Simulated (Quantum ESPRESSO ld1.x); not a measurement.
Values are calculated unless marked as measured or tabulated.
The californium ion Cf91+, 7 electrons, occupied as [He] 2s2 2p3 (the NIST ground configuration).

Level of theory: scalar-relativistic Kohn-Sham, revPBE, spin-unpolarised, spherical densities, point nucleus (ld1.x of Quantum ESPRESSO 7.5).

Energy parts (eV):
| part | energy |
|---|---|
| total | -479388.8 |
| kinetic | 644367.8 |
| electron-nucleus | -1137288.8 |
| Hartree | 17629.4 |
| exchange-correlation | -4097.2 |

Orbitals (lengths in bohr, moments of r in powers of bohr; <r^-3> diverges for s and p1/2; r(90%) holds 90 % of the orbital's charge):
\begin{tabular}{lrrrrr}
orbital & occ. & eigenvalue (eV) & <r^-3> & <r^4> & r(90%) \\ \hline
1s & 2 & -147470 & - & 1.362e-07 & 0.0230 \\
2s & 2 & -36525.3 & - & 0.00001640 & 0.0793 \\
2p & 3 & -31628.9 & 66750 & 0.00001534 & 0.0780 \\
\end{tabular}

The highest occupied level is 2p at -31629 eV. The density falls to 0.001 e/bohr^3 at r = 0.23 bohr. For comparison, the ionisation energy in NIST's Atomic Spectra Database is 30500 eV (theoretical). In exact Kohn-Sham theory the highest level is minus the ionisation energy, but local and semilocal functionals leave it too shallow, through self-interaction and a potential that decays too fast; potentials with the right tail come closer. Summed over all electrons, <r^2> = 0.01494 bohr^2, which gives a Langevin (diamagnetic) susceptibility term of -0.0118 x 10^-6 cm^3/mol.

Beside tabulated values, note that spin-unpolarised runs miss the spin-polarisation part of the exchange energy of open shells, and scalar-relativistic runs lack spin-orbit coupling.

Time and hardware: the run behind this took 0.67 s on one thread of Intel Xeon at 2.6 GHz. The host was shared, so the time is rough.
